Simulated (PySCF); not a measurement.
The aim was a calculation of silole (C$_{4}$H$_{6}$Si), singlet, geometry from GFN2-xTB with CASSCF(10,8)/6-31G run with PySCF.

Input for PySCF:
```python
from pyscf import gto, scf, mcscf
import numpy

mol = gto.Mole()
mol.atom = '''
    C    -1.20737947    0.78260171   -0.41416711
    C     0.02579282    1.28935539   -0.30051209
    Si    1.21382461   -0.07057440    0.24673596
    C    -0.23687479   -1.27708263    0.25760514
    C    -1.35234148   -0.63377398   -0.10615123
    H    -2.07591693    1.35358422   -0.71399910
    H     0.24370823    2.32449497   -0.50440281
    H     1.79074876    0.15863904    1.57226639
    H     2.23169303   -0.39251254   -0.75461857
    H    -0.23217128   -2.32516575    0.50674795
    H    -2.32678878   -1.09760136   -0.18094554
'''
mol.basis = '6-31g'
mol.verbose = 4
mol.build()

mf = scf.RHF(mol)
mf.kernel()
mc = mcscf.CASSCF(mf, 62, 10)
mc.fix_spin_(ss=0.0)
mc.kernel()
occ = numpy.linalg.eigvalsh(mc.fcisolver.make_rdm1(mc.ci, mc.ncas, mc.nelecas))[::-1]
ss = mc.fcisolver.spin_square(mc.ci, mc.ncas, mc.nelecas)[0]
print('natural occupations', occ.round(4), ' <S^2>', round(ss, 4))
```

The log (banner, timings and long lists left out):

```

******** <class 'pyscf.scf.hf.RHF'> ********
method = RHF
initial guess = minao
damping factor = 0
level_shift factor = 0
DIIS = <class 'pyscf.scf.diis.CDIIS'>
diis_start_cycle = 1
diis_space = 8
diis_damp = 0
SCF conv_tol = 1e-09
SCF conv_tol_grad = None
SCF max_cycles = 50
direct_scf = True
direct_scf_tol = 1e-13
Set gradient conv threshold to 3.16228e-05
Initial guess from minao.
init E= -444.872962870516
  HOMO = -0.216487316275001  LUMO = -0.0181210698583794  gap/eV = 5.39782
cycle= 1 E= -443.686645155501  delta_E= 1.19  |g|= 0.308  |ddm|=    3
  HOMO = -0.322252860569284  LUMO = 0.0778381772762684  gap/eV = 10.88703
cycle= 2 E= -443.728471535885  delta_E= -0.0418  |g|= 0.0905  |ddm|= 0.672
  HOMO = -0.313652963891178  LUMO = 0.09354552691315  gap/eV = 11.08044
cycle= 3 E= -443.731624598831  delta_E= -0.00315  |g|= 0.0479  |ddm|= 0.234
  HOMO = -0.314157842741103  LUMO = 0.092872332772546  gap/eV = 11.07586
cycle= 4 E= -443.732298150764  delta_E= -0.000674  |g|= 0.00563  |ddm|= 0.0655
  HOMO = -0.31466091984168  LUMO = 0.0924812953430836  gap/eV = 11.07890
cycle= 5 E= -443.732317360743  delta_E= -1.92e-05  |g|= 0.00133  |ddm|= 0.0151
  HOMO = -0.314319305612255  LUMO = 0.0928978283547321  gap/eV = 11.08094
cycle= 6 E= -443.732318996747  delta_E= -1.64e-06  |g|= 0.000355  |ddm|= 0.00399
  HOMO = -0.3144210513983  LUMO = 0.0928637270934536  gap/eV = 11.08278
cycle= 7 E= -443.732319113779  delta_E= -1.17e-07  |g|= 0.000105  |ddm|= 0.000987
  HOMO = -0.314393900376096  LUMO = 0.0928936319492741  gap/eV = 11.08286
cycle= 8 E= -443.732319122035  delta_E= -8.26e-09  |g|= 1.7e-05  |ddm|= 0.000277
  HOMO = -0.31439626707094  LUMO = 0.0928944668942882  gap/eV = 11.08295
cycle= 9 E= -443.732319122305  delta_E= -2.7e-10  |g|= 3.09e-06  |ddm|= 5.86e-05
  HOMO = -0.314396828247019  LUMO = 0.0928943445180581  gap/eV = 11.08296
Extra cycle  E= -443.732319122312  delta_E= -6.82e-12  |g|= 1.12e-06  |ddm|= 7.73e-06
converged SCF energy = -443.732319122312
Traceback (most recent call last):
  File "input.py", line 26, in <module>
  File "site-packages/pyscf/mcscf/mc1step.py", line 870, in kernel
  File "site-packages/pyscf/mcscf/casci.py", line 878, in check_sanity
AssertionError
```

Q: What went wrong, and how is it mended?

A: The active space reaches past the basis. The run stops with an error: `AssertionError`. Mend: 8 orbitals.
```diff
 mf.kernel()
-mc = mcscf.CASSCF(mf, 62, 10)
+mc = mcscf.CASSCF(mf, 8, 10)
 mc.fix_spin_(ss=0.0)
```
The mended run converges to -443.78790 Eh.
